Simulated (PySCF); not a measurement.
Cl₂Hg, charge +1, doublet, geometry from GFN2-xTB (such geometries of metal compounds can be far from the true shape) (a state made from the parent by changing its charge; the spin is typed, not shown lowest) (core potentials on Hg); PySCF with B3LYP/def2-SVP, IEF-PCM(water).

This input is right and runs as meant.

Input for PySCF:
```python
from pyscf import gto, scf, dft, solvent

mol = gto.Mole()
mol.atom = '''
    Hg    0.00000000    0.00000000    0.00000000
    Cl    0.00000000    0.00000000    2.41313807
    Cl   -0.00000000   -0.00000000   -2.41313807
'''
mol.basis = 'def2-svp'
mol.ecp = {'Hg': 'def2-svp'}
mol.charge = 1
mol.spin = 1
mol.verbose = 4
mol.build()

mf = dft.UKS(mol)
mf.xc = 'b3lyp'
mf = mf.PCM()
mf.with_solvent.method = 'IEF-PCM'
mf.with_solvent.eps = 78.3553
mf.kernel()
```

It converges to -1073.45718 Eh.

Edit:
```diff
 mf.with_solvent.method = 'IEF-PCM'
-mf.with_solvent.eps = 78.3553
+mf.with_solvent.eps = 1.78
 mf.kernel()
```

Task: What does the program do after this edit?

Result: The optical dielectric constant of water was typed for the static one. The run ends without an error, but with the wrong result: -1073.38205 Eh against -1073.45718 Eh for the correct input (47.15 kcal/mol).

Edit:
```diff
 mf.xc = 'b3lyp'
-mf = mf.PCM()
-mf.with_solvent.method = 'IEF-PCM'
-mf.with_solvent.eps = 78.3553
+mf.PCM()
 mf.kernel()
```

Task: What does the program do after this edit?

Result: mf.PCM() returns a new object, which wasn't kept, so the SCF runs in the gas phase, with no solvent. For this cation the gas-phase run also ends unconverged: `SCF not converged.`.

Edit:
```diff
 mf.with_solvent.method = 'IEF-PCM'
-mf.with_solvent.eps = 78.3553
+mf.with_solvent.eps = 'water'
 mf.kernel()
```

Task: What does the program do after this edit?

Result: Eps was given the solvent's name. The program stops before any SCF cycle: `TypeError: unsupported operand type(s) for -: 'str' and 'float'`.
